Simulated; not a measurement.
Values are calculated unless marked as measured or tabulated.
Ac XXII, 68 electrons, occupied as [Xe] 4f14.

Level of theory: scalar-relativistic Kohn-Sham, r2SCAN, spin-unpolarised, spherical densities, finite nucleus; meta-GGA in the generalised Kohn-Sham scheme; Fermi nuclear charge, rms radius 5.6697 fm (a radial shooting solver on a logarithmic mesh with Libxc functionals).

Energy parts (Ry):
| part | energy |
|---|---|
| total | -51073.0801 |
| kinetic | 59277.1966 |
| electron-nucleus | -126222.0869 |
| Hartree | 16726.3207 |
| exchange-correlation | -854.5105 |

Orbitals (lengths in bohr, moments of r in powers of bohr; <r^-3> diverges for s and p1/2; r(max) is where P^2 peaks):
\begin{tabular}{lrrrrrr}
orbital & occ. & eigenvalue (Ry) & <r^-3> & <r> & <r^4> & r(max) \\ \hline
1s & 2 & -7908.011 & - & 0.01433 & 2.336e-07 & 0.008616 \\
2s & 2 & -1491.142 & - & 0.06019 & 0.00003246 & 0.05078 \\
2p & 6 & -1258.280 & 41340 & 0.05561 & 0.00002865 & 0.04302 \\
3s & 2 & -398.5651 & - & 0.1551 & 0.001144 & 0.1434 \\
3p & 6 & -333.0682 & 9935 & 0.1586 & 0.001334 & 0.1453 \\
3d & 10 & -273.1572 & 1134 & 0.1441 & 0.001028 & 0.1187 \\
4s & 2 & -124.7030 & - & 0.3365 & 0.02328 & 0.3197 \\
4p & 6 & -103.1038 & 2583 & 0.3603 & 0.03156 & 0.3397 \\
4d & 10 & -80.24024 & 268.6 & 0.3737 & 0.03953 & 0.3430 \\
4f & 14 & -55.70893 & 59.60 & 0.3708 & 0.04531 & 0.3001 \\
5s & 2 & -50.83919 & - & 0.6798 & 0.3611 & 0.6577 \\
5p & 6 & -43.59868 & 700.1 & 0.7413 & 0.5147 & 0.7176 \\
\end{tabular}

The highest occupied level is 5p at -593.19 eV. Summed over all electrons, <r^2> = 10.20 bohr^2, which gives a Langevin (diamagnetic) susceptibility term of -8.08 x 10^-6 cm^3/mol. The density falls to 0.001 e/bohr^3 at r = 1.67 bohr.

Run time: the run behind this took 0.12 s of wall time on one thread (processor not recorded).
